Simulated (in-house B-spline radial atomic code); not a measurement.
# Ionising Th4+ with different functionals

Computed with a radial B-spline atomic code at the basis-set limit: four-component Dirac-Coulomb Hamiltonian, Fermi nucleus of rms radius 5.7848 fm, spin-restricted, spherical fractional occupations for the functionals, and exact exchange of hybrids averaged over the configuration. The ionisation energy is the difference of two self-consistent energies, [Xe] 4f14 5d10 6s2 6p6 → [Xe] 4f14 5d10 6s2 6p5, without Breit or QED terms; ε is the level of the shell that loses the electron (mean over j). The electron is taken from both j subshells in proportion to 2j + 1, so the result is a j average, not the step between ground levels.

```
   method                    rung  ΔSCF (eV)  -ε(6p) (eV)
BHandHLYP           global hybrid      61.53        58.78
    B97-1           global hybrid          ?            ?
    wB97X  range-separated hybrid          ?            ?
  LC-wPBE  range-separated hybrid      61.65        60.21
```

Question: What does B97-1 give?

Answer: ΔSCF 61.59 eV, and -ε(6p) = 56.95 eV.

Question: What does wB97X give?

Answer: ΔSCF 61.37 eV, and -ε(6p) = 59.62 eV.

Question: Among the functionals, which spreads more, the ΔSCF values or the orbital energies?

Answer: The orbital energies: ΔSCF values span about 0.28 eV and the orbital energies 3.25 eV; here energy differences depend much less on the functional than eigenvalues do.

Question: How do they compare with the NIST value?

Answer: NIST lists 58 eV ± 1.9 (tabulated theory, ground level to ground level). Errors run from +3.37 to +3.65 eV; all lie within about twice that uncertainty, so the table can't rank the methods.

Time and hardware: 4 timed runs behind this took 2.6 to 8.5 s of wall time each, on one thread (processor not recorded).
